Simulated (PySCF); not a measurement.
Members of the series SiXY, Y = chloro; each row names its spin state. All species are isolated molecules in the gas phase. One relaxed conformer stands for each flexible species; it need not be the lowest. Strings in code marks are SMILES.

The highest occupied spin orbital from two functionals at the same geometries (PBE0-D3(BJ)/def2-TZVP), both in PySCF: PBE-D3(BJ)/def2-TZVP and PBE0-D3(BJ)/def2-TZVP. 

| species | PBE-D3(BJ)/def2-TZVP (eV) | PBE0-D3(BJ)/def2-TZVP (eV) |
|---|---|---|
| X = chloro, multiplicity 3 (`Cl[Si]Cl` (excited triplet)) | -4.16 | -5.30 |
| X = hydroxy, multiplicity 3 (`Cl[Si]O` (excited triplet; H–O–Si–Cl torsion 91°)) | -3.81 | -4.95 |
| X = cyano, multiplicity 3 (`N#C[Si]Cl` (excited triplet)) | -5.18 | -6.27 |
| X = mercapto, multiplicity 3 (`S[Si]Cl` (excited triplet; H–S–Si–Cl torsion 90°)) | -4.37 | -5.47 |
| X = vinyl, multiplicity 3 (`C=C[Si]Cl` (excited triplet; C–C–Si–Cl torsion 0°)) | -4.14 | -5.11 |
| X = H, multiplicity 3 (`[SiH]Cl` (excited triplet)) | -4.42 | -5.51 |

Over these rows, drawn at random from the members with no instability flagged (it was tested for open shells, ions and some series alone), PBE minus PBE0-D3(BJ): mean +1.09 eV, from +0.97 eV to +1.14 eV.
